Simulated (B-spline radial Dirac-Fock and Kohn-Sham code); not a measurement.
**Scattering functions of Ba⁴⁴⁺**

System: the Ba⁴⁴⁺ ion, configuration 1s2 2s2 2p6 3s2.

These are calculated numbers from a radial atomic solver; the model is configuration-average Dirac-Fock orbitals. f₀ is the Fourier transform of the spherical electron density, S the Waller-Hartree incoherent function, and s = sin θ/λ. The electron scattering factor follows from the Mott-Bethe formula f_e = 0.023934 Å⁻¹·(Z − f₀)/s².

```csv
s (Å⁻¹),f₀,S,f_e (Å)
0,12.000,0.000,–
0.05,11.995,0.008,421.282
0.07,11.991,0.015,214.961
0.08,11.988,0.019,164.590
0.1,11.982,0.030,105.353
0.12,11.974,0.043,73.175
0.15,11.959,0.067,46.848
0.18,11.941,0.097,32.546
0.22,11.913,0.143,21.801
0.27,11.869,0.214,14.489
0.33,11.806,0.315,9.713
0.41,11.703,0.475,6.307
0.5,11.564,0.684,4.254
0.61,11.365,0.971,2.871
0.75,11.069,1.370,1.912
0.92,10.660,1.871,1.282
1.13,10.105,2.469,0.860
1.38,9.415,3.112,0.585
1.69,8.571,3.805,0.397
2.07,7.621,4.564,0.270
2.54,6.600,5.457,0.183
3.11,5.550,6.473,0.125
3.8,4.460,7.540,0.085
```

f₀ starts at the number of electrons, 12, and has fallen to half at s ≈ 2.87 Å⁻¹. The sum of ⟨r²⟩ over the electrons is 0.2465 bohr². For an ion f_e diverges as s goes to zero, because of the net charge.
